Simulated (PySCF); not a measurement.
AsGa, triplet, geometry from GFN2-xTB (such geometries of metal compounds can be far from the true shape).

PySCF was given this input:
```python
from pyscf import gto, scf, dft, solvent

mol = gto.M(
    atom='''
Ga   -0.00000000   -0.00000000   -1.21454478
As    0.00000000    0.00000000    1.14093601
''',
    basis='def2-svp',
    spin=2,
    verbose=3,
)

mf = dft.UKS(mol)
mf.xc = 'pbe'
mf.kernel()
```

Task: What is the computed HOMO energy (PBE/def2-SVP (PySCF))?

Result: -4.58 eV

Task: Predict the Mulliken (on the basis functions themselves) charges in atom order from PBE/def2-SVP.

Result: Ga1 0.10, As2 -0.10

Task: What is the computed number of basis functions (PBE/def2-SVP)?

Result: 64

Task: What <S^2> does PBE/def2-SVP give?

Result: 2.006

Task: What total energy does PBE/def2-SVP give?

Result: -4159.5395 Eh

Task: Give the nuclear repulsion energy at the level PBE/def2-SVP.

Result: 229.8250 Eh

These values belong to the state on which the SCF converged, which isn't shown to be the lowest.
